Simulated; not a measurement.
Species: Nb3+. Configuration: [Ar] 3d10 4p6 4d2 4f2 (not the ground configuration).

Calculated with a radial shooting solver on a logarithmic mesh with Libxc functionals: Dirac Kohn-Sham, PBE, spin-unpolarised, spherical densities, point nucleus; open shells fill j = l - 1/2 first.

Energy parts (Ry):
total: -7624.44359
kinetic: 7892.33742
electron-nucleus: -18278.52729
Hartree: 2995.75967
exchange-correlation: -234.01339

Orbitals (lengths in bohr, moments of r in powers of bohr; <r^-3> diverges for s and p1/2):
[
 {"orbital": "1s1/2", "occ.": "2", "eigenvalue (Ry)": "-1385.813", "<r^2>": "0.001757", "<r^-3>": "-", "small-component weight": "2.23e-02"},
 {"orbital": "2s1/2", "occ.": "2", "eigenvalue (Ry)": "-197.1929", "<r^2>": "0.02938", "<r^-3>": "-", "small-component weight": "4.56e-03"},
 {"orbital": "2p1/2", "occ.": "2", "eigenvalue (Ry)": "-181.2959", "<r^2>": "0.02223", "<r^-3>": "-", "small-component weight": "4.56e-03"},
 {"orbital": "2p3/2", "occ.": "4", "eigenvalue (Ry)": "-174.2540", "<r^2>": "0.02361", "<r^-3>": "2211", "small-component weight": "4.42e-03"},
 {"orbital": "3s1/2", "occ.": "2", "eigenvalue (Ry)": "-36.10147", "<r^2>": "0.2244", "<r^-3>": "-", "small-component weight": "1.20e-03"},
 {"orbital": "3p1/2", "occ.": "2", "eigenvalue (Ry)": "-30.11400", "<r^2>": "0.2233", "<r^-3>": "-", "small-component weight": "1.15e-03"},
 {"orbital": "3p3/2", "occ.": "4", "eigenvalue (Ry)": "-28.96953", "<r^2>": "0.2338", "<r^-3>": "364.0", "small-component weight": "1.11e-03"},
 {"orbital": "3d3/2", "occ.": "4", "eigenvalue (Ry)": "-18.40147", "<r^2>": "0.2218", "<r^-3>": "52.49", "small-component weight": "9.98e-04"},
 {"orbital": "3d5/2", "occ.": "6", "eigenvalue (Ry)": "-18.18777", "<r^2>": "0.2252", "<r^-3>": "50.16", "small-component weight": "9.87e-04"},
 {"orbital": "4s1/2", "occ.": "0", "eigenvalue (Ry)": "-7.64449", "<r^2>": "1.403", "<r^-3>": "-", "small-component weight": "2.86e-04"},
 {"orbital": "4p1/2", "occ.": "2", "eigenvalue (Ry)": "-5.90151", "<r^2>": "1.643", "<r^-3>": "-", "small-component weight": "2.47e-04"},
 {"orbital": "4p3/2", "occ.": "4", "eigenvalue (Ry)": "-5.72217", "<r^2>": "1.710", "<r^-3>": "57.34", "small-component weight": "2.40e-04"},
 {"orbital": "4d3/2", "occ.": "2", "eigenvalue (Ry)": "-3.07624", "<r^2>": "2.683", "<r^-3>": "5.705", "small-component weight": "1.60e-04"},
 {"orbital": "4d5/2", "occ.": "0", "eigenvalue (Ry)": "-3.05340", "<r^2>": "2.715", "<r^-3>": "5.455", "small-component weight": "1.58e-04"},
 {"orbital": "4f5/2", "occ.": "2", "eigenvalue (Ry)": "-1.02835", "<r^2>": "11.10", "<r^-3>": "0.1512", "small-component weight": "3.64e-05"},
 {"orbital": "4f7/2", "occ.": "0", "eigenvalue (Ry)": "-1.02802", "<r^2>": "11.11", "<r^-3>": "0.1506", "small-component weight": "3.64e-05"},
 {"orbital": "5p1/2", "occ.": "0", "eigenvalue (Ry)": "-1.81568", "<r^2>": "9.602", "<r^-3>": "-", "small-component weight": "5.80e-05"},
 {"orbital": "5p3/2", "occ.": "0", "eigenvalue (Ry)": "-1.78252", "<r^2>": "9.918", "<r^-3>": "10.63", "small-component weight": "5.64e-05"}
]

The highest occupied level is 4f5/2 at -13.991 eV. The configuration is held as typed, so some empty levels lie below it. The density falls to 0.001 e/bohr^3 at r = 4.54 bohr.

Run on one thread of a shared host, so times are rough (Arm Neoverse N1): 0.18 s of CPU time, 0.18 s wall, 15 iterations on 2501 mesh points.
